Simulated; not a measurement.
Consider the cleavage of the Si–Zn bond: `C[SiH](F)[ZnH]` + PH₃ → `C[SiH](F)P` + `[ZnH2]`.

Computed with an electronic-structure code on PBE0-D4/def2-TZVP structures; ΔE is electronic, products minus reactants. CCSD(T)/CBS adds triple-zeta CCSD(T) − MP2 to the extrapolated MP2 energy (def2 sets, frozen cores). This one scheme is used for every species. Functionals use def2-TZVPP. B3LYP here is the variant with VWN-RPA as its local correlation; programs differ in this. Scalar relativity is left out up to krypton. Each species was taken in one conformer, which may not be the lowest.

```json
{"level": "PBE-D4", "ΔE (kcal/mol)": "-3.1", "difference from CCSD(T)/CBS": "0.4"}
{"level": "r2SCAN-D4", "ΔE (kcal/mol)": "-4.4", "difference from CCSD(T)/CBS": "-0.9"}
{"level": "PBE0-D4", "ΔE (kcal/mol)": "-3.6", "difference from CCSD(T)/CBS": "-0.1"}
{"level": "B3LYP-D4", "ΔE (kcal/mol)": "-3.0", "difference from CCSD(T)/CBS": "0.5"}
{"level": "ωB97X-V", "ΔE (kcal/mol)": "-3.7", "difference from CCSD(T)/CBS": "-0.2"}
{"level": "ωB97M-V", "ΔE (kcal/mol)": "-3.6", "difference from CCSD(T)/CBS": "-0.1"}
{"level": "B2PLYP", "ΔE (kcal/mol)": "-2.9", "difference from CCSD(T)/CBS": "0.6"}
{"level": "PBE", "ΔE (kcal/mol)": "-2.3", "difference from CCSD(T)/CBS": "1.2"}
{"level": "r2SCAN", "ΔE (kcal/mol)": "-4.2", "difference from CCSD(T)/CBS": "-0.7"}
{"level": "PBE0", "ΔE (kcal/mol)": "-2.9", "difference from CCSD(T)/CBS": "0.6"}
{"level": "B3LYP", "ΔE (kcal/mol)": "-1.7", "difference from CCSD(T)/CBS": "1.8"}
{"level": "HF/def2-TZVPP", "ΔE (kcal/mol)": "-2.6", "difference from CCSD(T)/CBS": "0.9"}
{"level": "MP2/def2-TZVPP", "ΔE (kcal/mol)": "-4.8", "difference from CCSD(T)/CBS": "-1.3"}
{"level": "SCS-MP2/def2-TZVPP", "ΔE (kcal/mol)": "-4.0", "difference from CCSD(T)/CBS": "-0.5"}
{"level": "CCSD/def2-TZVPP", "ΔE (kcal/mol)": "-3.4", "difference from CCSD(T)/CBS": "0.1"}
{"level": "CCSD(T)/def2-TZVPP", "ΔE (kcal/mol)": "-3.8", "difference from CCSD(T)/CBS": "-0.3"}
{"level": "HF/def2-QZVPP", "ΔE (kcal/mol)": "-2.6", "difference from CCSD(T)/CBS": "0.9"}
{"level": "MP2/def2-QZVPP", "ΔE (kcal/mol)": "-4.6", "difference from CCSD(T)/CBS": "-1.1"}
{"level": "SCS-MP2/def2-QZVPP", "ΔE (kcal/mol)": "-3.8", "difference from CCSD(T)/CBS": "-0.3"}
{"level": "HF/CBS(def2)", "ΔE (kcal/mol)": "-2.6", "difference from CCSD(T)/CBS": "0.9"}
{"level": "MP2/CBS(def2)", "ΔE (kcal/mol)": "-4.5", "difference from CCSD(T)/CBS": "-1.0"}
{"level": "CCSD/CBS(def2)", "ΔE (kcal/mol)": "-3.1", "difference from CCSD(T)/CBS": "0.4"}
{"level": "CCSD(T)/CBS", "ΔE (kcal/mol)": "-3.5", "difference from CCSD(T)/CBS": "0"}
```

Largest T1 diagnostic among the species: 0.016.

In def2-TZVPP, CCSD(T) changes the Hartree–Fock value by −1.2 kcal/mol (the triples alone add −0.4 kcal/mol) and MP2 changes it by −2.2 kcal/mol. The D4 term adds −1.3 kcal/mol with B3LYP and −0.7 kcal/mol with PBE0; it sums over pairs of atoms, weighted by their polarisabilities, and B3LYP, whose exchange is more repulsive, gets the larger term.

CCSD(T)/CBS has its own doubt, a few kJ/mol, so smaller differences from it don't rank the levels.

Wall-clock times of runs on species here (3 to 10 atoms): PBE-D4/def2-TZVPP single point (4 runs), 0.7 to 3.8 s each on 2 to 4 threads; B97M-V/def2-TZVPP single point (3 runs), 1.8 to 14 s each on 2 threads; r2SCAN-D4/def2-TZVPP single point (4 runs), 1.4 to 7 s each on 2 to 4 threads; PBE0-D4/def2-TZVP relaxation (4 runs), 2.5 to 58 s each on 2 to 4 threads; CCSD(T)/def2-QZVPP single point, 10 s on 2 threads; CCSD(T)/def2-TZVPP single point (2 runs), 1 s to 2.4 min each on 2 threads. They ran on Arm Neoverse V1 or Arm Neoverse V2 (where recorded). Some hosts were shared with other jobs. The program was a development build.
